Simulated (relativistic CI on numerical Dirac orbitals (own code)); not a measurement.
Radial Dirac CI calculation of Bh⁸⁹⁺.

Command:

```sh
python run_levels.py task.json out
```

Input:

```
atom Bh  Z=107  charge=89  electrons=18
nucleus A=270  rms_radius_fm=5.9733
hamiltonian dirac-coulomb  breit=on  qed=on  c_scale=1
orbitals kli  potential=per-configuration
slater_scale 1
correlation none
mixing on
grid step=0.0125 r_max=1.4
scf mixing=0.4 start=green max_iterations=150 tolerance=2e-08 node_fill=0.05
configurations
  [Ne] 3s2 3p6
end
```

Output:

```
SCF 1: [Ne] 3s2 3p6
 iter      energy (Ha)   residual   last orbital (Ha)
    1    -30800.837327   6.82e+00   -624.17224
    2    -30853.230344   4.04e+00   -576.58556
    3    -30881.167054   7.69e-02   -512.12415
    4    -30881.169234   1.95e-02   -512.28958
    5    -30881.172099   2.47e-04   -512.02922
    6    -30881.172088   3.99e-05   -512.03385
    7    -30881.172091   4.96e-07   -512.03325
    8    -30881.172091   1.86e-08   -512.03324
orbital energies (Ha): 1s -6541.9616  2s -1553.6423  2p1/2 -1522.2522  2p3/2 -1209.9326  3s -608.5592  3p1/2 -596.2239  3p3/2 -512.0332
configuration averages (Ha): Dirac-Coulomb, Breit, QED
  3p6                         -30881.172091   55.229856   47.089818
levels: no., configuration, term, J, E (cm-1), weight
   1 3p6                    1S   0                0.0  1.00
lowest total energy -30778.852418 Ha
end: converged
```

Against the reference input this run has: end of the grid at 1.4 bohr. The reference run ends at -30778.852418 Ha with Breit and QED terms. The change (end of the grid at 1.4 bohr) leaves the energy and the levels as they were.
